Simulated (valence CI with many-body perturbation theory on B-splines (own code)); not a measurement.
# Which ion has this spectrum?

A relativistic CI+MBPT calculation for an atom or ion with 83 electrons gives these levels (eV):

```csv
J,Parity,E,g
3/2,odd,0.000,1.46
3/2,odd,4.756,1.39
5/2,odd,5.669,1.20
1/2,odd,7.014,0.67
3/2,odd,11.918,1.28
3/2,even,17.372,0.81
5/2,even,17.718,1.44
5/2,even,19.354,1.26
5/2,odd,19.673,0.82
1/2,even,19.906,2.10
7/2,odd,20.255,1.15
3/2,even,20.504,1.19
1/2,even,20.737,2.27
5/2,even,22.417,0.97
```

The energies are calculated, with errors of perhaps 300 cm⁻¹, more in some levels.

Question: Which is it?
A. Ra5+
B. Po+
C. Th7+
D. Fr4+

Answer: D. Fr4+, ground level (6s^2 6p1/2^2 6p3/2) J=3/2.

Run time: the run behind this needed 14 min on one thread of Intel Xeon at 2.3 GHz. The host was shared, so the time is rough.
